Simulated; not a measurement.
The numbers below are computed, except where a source is named.
The polonium ion Po68+, 16 electrons, occupied as [Ne] 3s2 3p4 (the NIST ground configuration). Level of theory: scalar-relativistic Kohn-Sham, PBE, spin-unpolarised, spherical densities, point nucleus (a radial shooting solver on a logarithmic mesh with Libxc functionals).

Unscreened Slater integrals over Kohn-Sham orbitals (hartree).

integral,value
"F0(3p,3p)",5.7315
"F2(3p,3p)",2.8544
"F0(3p,3s)",5.7068
"G1(3p,3s)",3.7027
"F0(3p,2p)",7.5867
"F2(3p,2p)",1.9733
"G0(3p,2p)",0.79623
"G2(3p,2p)",0.88260
"F0(3p,2s)",7.4127
"G1(3p,2s)",0.63003
"F0(3s,3s)",5.6968
"F0(3s,2p)",7.4375
"G1(3s,2p)",0.79065
"F0(3s,2s)",7.3279
"G0(3s,2s)",0.64232
"F0(2p,2p)",15.459
"F2(2p,2p)",7.2902
"F0(2p,2s)",14.550
"G1(2p,2s)",8.4078
"F0(2s,2s)",13.993

Derived for the open shells (J is the average intra-shell exchange parameter used in DFT+U). 3p: J = F2/5 = 0.5709 hartree.

Run time: the run behind this took 0.06 s on one thread (processor not recorded).
